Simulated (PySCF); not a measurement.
Someone meant to run MP2/STO-3G (PySCF) on C$_{6}$H$_{6}$N, doublet (typed; the unrestricted solution is spin-contaminated), geometry from GFN2-xTB.

Here is a job for PySCF.
```python
from pyscf import gto, scf, mp

mol = gto.M(
    atom='''
N     2.25848506    0.30454530    0.09464035
C     0.89426149    0.11123477   -0.00030086
C     0.38031956   -1.03938007   -0.62176346
C    -0.96710454   -1.21532981   -0.62123305
C    -1.87854267   -0.36251902   -0.07013873
C    -1.36589402    0.78233125    0.53805143
C    -0.00477133    1.01153294    0.57176580
H     2.56320261    1.25158448    0.25473652
H     1.05605836   -1.74803684   -1.07890025
H    -2.94045527   -0.54861779   -0.09584477
H    -2.04410231    1.49403119    0.98741667
H     0.37943953    1.90126711    1.05125139
''',
    basis='sto-3g',
    spin=1,
    verbose=5,
)

mf = scf.UHF(mol)
mf.kernel()

pt = mp.MP2(mf)
pt.kernel()
print('E(MP2) = %.10f' % pt.e_tot)
```

Output, abridged:

```
Traceback (most recent call last):
  File "input.py", line 3, in <module>
  File "site-packages/pyscf/gto/mole.py", line 119, in M
  File "site-packages/pyscf/gto/mole.py", line 2604, in build
  File "site-packages/pyscf/gto/mole.py", line 2392, in nelec
RuntimeError: Electron number 48 and spin 1 are not consistent
Note mol.spin = 2S = Nalpha - Nbeta, not 2S+1
```

Diagnose this run.

The line of atom 9 (H) was lost. The program stops before any SCF cycle: `RuntimeError: Electron number 48 and spin 1 are not consistent`. Mend: put the missing hydrogen line back.
```diff
+H     2.82685067   -0.20926552   -0.55942857
```
The mended run converges to -281.91705 Eh.
